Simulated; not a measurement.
As, 33 electrons, occupied as [Ar] 3d10 4s2 4p3.

Calculated with a radial shooting solver on a logarithmic mesh with Libxc functionals: scalar-relativistic Kohn-Sham, r2SCAN, spin-polarised, spherical densities, finite nucleus; open shells are filled with parallel spins first; meta-GGA in the generalised Kohn-Sham scheme; Fermi nuclear charge, rms radius 4.0968 fm.

Energy parts (eV):
| part | energy |
|---|---|
| total | -61531.681 |
| kinetic | 62718.009 |
| electron-nucleus | -148324.780 |
| Hartree | 26362.180 |
| exchange-correlation | -2287.090 |

Orbitals (lengths in bohr, moments of r in powers of bohr):
| orbital | occ. | eigenvalue (eV) | <r^4> | <1/r> |
|---|---|---|---|---|
| 1s up | 1 | -11751.30 | 0.00002004 | 33.46 |
| 1s down | 1 | -11751.12 | 0.00002004 | 33.46 |
| 2s up | 1 | -1499.078 | 0.004062 | 7.385 |
| 2s down | 1 | -1499.065 | 0.004062 | 7.385 |
| 2p up | 3 | -1312.414 | 0.002977 | 7.221 |
| 2p down | 3 | -1312.294 | 0.002977 | 7.221 |
| 3s up | 1 | -195.3882 | 0.2709 | 2.389 |
| 3s down | 1 | -195.2473 | 0.2704 | 2.387 |
| 3p up | 3 | -136.9097 | 0.3444 | 2.232 |
| 3p down | 3 | -136.7420 | 0.3418 | 2.231 |
| 3d up | 5 | -41.2590 | 0.8259 | 1.903 |
| 3d down | 5 | -40.9695 | 0.7695 | 1.911 |
| 4s up | 1 | -16.0278 | 32.28 | 0.6692 |
| 4s down | 1 | -12.9202 | 31.52 | 0.6818 |
| 4p up | 3 | -6.3102 | 93.93 | 0.5228 |
| 4p down | 0 | -2.9472 | 90.36 | 0.5349 |

The highest occupied level is 4p up at -6.310 eV. For comparison, the ionisation energy in NIST's Atomic Spectra Database is 9.789 eV (measured). In exact Kohn-Sham theory the highest level is minus the ionisation energy, but local and semilocal functionals leave it too shallow, through self-interaction and a potential that decays too fast; potentials with the right tail come closer.

The run behind this took 0.21 s (wall time) on one thread (processor not recorded).
